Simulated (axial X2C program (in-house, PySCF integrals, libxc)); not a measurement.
Photoelectron levels of DbN by EOM-IP-CCSD

Computed with an in-house all-electron X2C program for linear molecules (integrals from PySCF): two-component X2C with atomic mean-field Coulomb and Gaunt terms, Gaussian nuclei, basis Db dyall-cv3z, N dyall-av3z with contracted cores.

R = 1.735 Å (near the PBE0 minimum at charge 0 of the determinant lowest at the starting distance; the state shown can have its own minimum elsewhere).

Hartree–Fock spinors of DbN (one of each Kramers pair; a window near the gap, which can cut inner shells):

| ω | occupied | ε (eV) | character |
| --- | --- | --- | --- |
| 1/2 | yes | -24.54 | 58% N s, 17% Db d, 10% Db p |
| 1/2 | yes | -10.81 | 62% N p, 23% Db d, 5% Db p |
| 1/2 | yes | -10.18 | 56% N p, 29% Db d, 5% Db p |
| 3/2 | yes | -10.09 | 55% N p, 38% Db d, 3% Db f |
| 1/2 | yes | -8.65 | 54% Db s, 20% Db d, 11% N p |
| 1/2 | no | -0.06 | 70% Db p, 21% Db d, 8% N p |
| 3/2 | no | 0.41 | 79% Db p, 13% Db d, 8% N p |
| 1/2 | no | 0.63 | 71% Db p, 12% Db s, 11% Db d |
| 3/2 | no | 0.95 | 92% Db d, 3% N d |
| 5/2 | no | 1.31 | 94% Db d, 4% N d |
| 1/2 | no | 1.86 | 61% Db s, 18% N p, 17% Db p |

Vertical ionisation energies of DbN to the states of DbN⁺:

| Ω of DbN⁺ | vertical IE (eV) | above lowest (cm⁻¹) | ionised spinor | one-hole weight |
| --- | --- | --- | --- | --- |
| 1/2 | 9.122 | 0 | 44% Db sσ, 26% Db dσ, 12% N pσ | 0.96 |
| 1/2 | 9.667 | 4391 | 57% N pσ, 17% Db sσ, 10% Db pσ | 0.93 |
| 3/2 | 10.109 | 7959 | 55% N pπ, 37% Db dπ | 0.93 |
| 1/2 | 10.397 | 10284 | 50% N pπ, 32% Db dπ | 0.93 |

Question: How far does the lowest EOM-IP-CCSD energy lie from the Koopmans value −ε of the highest filled spinor?

Answer: 9.122 eV against 8.65 eV, a shift of 0.47 eV: relaxation of the final state lowers the energy and the loss of correlation raises it.

Question: Take the first Ω = 1/2 and Ω = 3/2 rows of π character: how far apart are they, and which lies lower?

Answer: E(3/2) − E(1/2) = 7959 − 10284 = -2325 cm⁻¹ at EOM-IP-CCSD: inverted, Ω = 3/2 lower. Splittings at this level can be off by ten to twenty per cent.

This point took 29 s on 1 thread of Arm Neoverse N1, on a shared host.

Reference electrons by ω block (each with its −ω partner): 1/2: 31, 3/2: 16, 5/2: 7, 7/2: 2. 18 electrons of DbN correlated (inner shells frozen), 84 natural virtual spinors (a truncated set); levels can be off by some tenths of an eV. Roots sought by Ω: (1/2: 4, 3/2: 3, 5/2: 1); rows need 60 % one-particle weight and stop where some Ω has no more roots. Missing are any skipped roots, higher Ω and states of a further excitation; these come out far too high here and may in truth be low or lowest. T1 of the reference 0.030 (Lee–Taylor). Number of frozen shells: Db 5 s, 4 p, 3 d, 2 f; N 1 s. Large amplitudes in the reference (orbital relaxation or multireference character) lower the reliability.
